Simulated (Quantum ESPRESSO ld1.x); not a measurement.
Q: Species: Md63+. Configuration: [Kr] 4d1.75 5d0.25 (fractional occupations, a model configuration). Method: Dirac Kohn-Sham, B86b exchange with PBE correlation, spin-unpolarised, spherical densities, point nucleus; open shells fill j = l - 1/2 first; computed with ld1.x of Quantum ESPRESSO 7.5. Some entries of the table are withheld. Estimate them.

| orbital | occ. | eigenvalue (eV) | <r> (bohr) | r(max) (bohr) |
|---|---|---|---|---|
| 1s1/2 | 2 | -150071 | 0.01177 | 0.006739 |
| 2s1/2 | 2 | -32136.3 | 0.04848 | 0.04170 |
| 2p1/2 | 2 | -31189.6 | 0.03872 | 0.02888 |
| 2p3/2 | 4 | -25009.5 | 0.05024 | 0.03907 |
| 3s1/2 | 2 | -11019.9 | 0.1256 | 0.1179 |
| 3p1/2 | 2 | -10607.6 | 0.1172 | 0.1084 |
| 3p3/2 | 4 | -9102.96 | 0.1368 | 0.1279 |
| 3d3/2 | 4 | -8506.54 | 0.1171 | 0.09740 |
| 3d5/2 | 6 | -8216.87 | 0.1226 | 0.1024 |
| 4s1/2 | 2 | -5212.73 | 0.2527 | (1) |
| 4p1/2 | 2 | -5028.15 | 0.2475 | 0.2445 |
| 4p3/2 | 4 | -4517.91 | 0.2759 | 0.2750 |
| 4d3/2 | 1.75 | (2) | 0.2622 | 0.2576 |
| 4d5/2 | 0 | (3) | 0.2697 | 0.2654 |
| 5d3/2 | 0.25 | -2572.65 | (4) | 0.4778 |
| 5d5/2 | 0 | -2526.64 | (5) | 0.4882 |

A: 
(1) 4s1/2 r(max) (bohr): 0.2503
(2) 4d3/2 eigenvalue (eV): -4253.01
(3) 4d5/2 eigenvalue (eV): -4153.27
(4) 5d3/2 <r> (bohr): 0.4581
(5) 5d5/2 <r> (bohr): 0.4674

Run time: the calculation behind this needed 0.67 s (wall time) on one thread of Intel Xeon at 2.6 GHz. The host was shared with other jobs, which can slow a run.
